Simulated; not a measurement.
Gas-phase electronic energies from the program, PBE0-D4/def2-TZVP geometries. CBS: MP2 limit from def2 TZ/QZ plus the TZ coupled-cluster correction, frozen cores. This one scheme is used for every species. DFT in def2-TZVPP. B3LYP here is the variant with VWN-RPA as its local correlation; programs differ in this. Elements past krypton have def2 core potentials. For Hf outer-core shells are correlated without core-valence functions, which leaves a few kJ/mol of doubt a bond. Each species was taken in one conformer, which may not be the lowest.

`[NH2][Hf]([NH2])([OH])[Cl]` + `CNC` → `C[N](C)[Hf]([NH2])([OH])[Cl]` + NH₃  (ligand exchange at the Hf–N bond)

Task: Is it downhill or uphill in electronic energy at CCSD(T)/CBS, and by how much? (Best estimate.)

Result: Computed: Downhill: ΔE = -2.0 kcal/mol.

Task: What do these levels give: B3LYP-D4, CAM-B3LYP-D4, ωB97M-V, B2PLYP, PBE-QIDH, PBE, BLYP, BHLYP, CAM-B3LYP, MP2/def2-SVP, CCSD/def2-SVP, SCS-MP2/def2-QZVPP? (An estimate is asked.)

Result: the program gave: B3LYP-D4 -1.3, CAM-B3LYP-D4 -0.4, ωB97M-V -0.8, B2PLYP -0.7, PBE-QIDH -1.5, PBE -0.4, BLYP 0.9, BHLYP 1.5, CAM-B3LYP 1.2, MP2/def2-SVP -3.5, CCSD/def2-SVP -2.0, SCS-MP2/def2-QZVPP -2.0 kcal/mol.

Largest T1 diagnostic among the species: 0.014.

In def2-TZVPP, CCSD(T) changes the Hartree–Fock value by −6.2 kcal/mol (the triples alone add −1.1 kcal/mol) and MP2 changes it by −7.2 kcal/mol. The D4 term adds −2.4 kcal/mol with B3LYP and −1.4 kcal/mol with PBE0; it sums over pairs of atoms, weighted by their polarisabilities, and B3LYP, whose exchange is more repulsive, gets the larger term.

Wall times of runs on species here (4 to 16 atoms): CCSD(T)/def2-SVP single point (4 runs), 0.51 to 13 s each on 2 to 4 threads, plus one NVIDIA H100 GPU for one of the runs; PBE0-D4/def2-TZVP vibrational analysis (4 runs), 7.5 s to 3.7 min each on 2 to 4 threads, plus one NVIDIA H100 GPU for one of the runs. The processor was AMD EPYC 7R13 (where recorded). Some hosts and some GPUs were shared, so the times are rough. The program was a development build.
